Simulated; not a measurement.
Task: Species: Ra XXXII. Configuration: [Kr] 4d10 4f11. All-electron calculation, Dirac Kohn-Sham, relativistic LDA (MacDonald-Vosko exchange, VWN5 correlation), spin-unpolarised, spherical densities, finite nucleus; open shells fill j = l - 1/2 first; Fermi nuclear charge, rms radius 5.7211 fm. Program: a radial shooting solver on a logarithmic mesh with Libxc functionals.

Spin-orbit splittings of the eigenvalues, e(l+1/2) - e(l-1/2), with zeta = 2 splitting/(2l+1) and mean radii in bohr:

shell  occ.  splitting (eV)  zeta (eV)  <r> j=l-1/2  <r> j=l+1/2
2p        6            3031       2021      0.04942      0.05904
3p        6           694.0      462.7       0.1482       0.1655
3d       10               ?          ?       0.1429       0.1481
4p        6           186.9      124.6       0.3364       0.3685
4d       10           36.23      14.49       0.3628       0.3722
4f       11           9.755      2.787       0.3537       0.3579

Estimate the 3d splitting.

Result: 145.2 eV (zeta = 58.08 eV).

Cost: the run behind this took 0.15 s of wall time on one thread (processor not recorded).
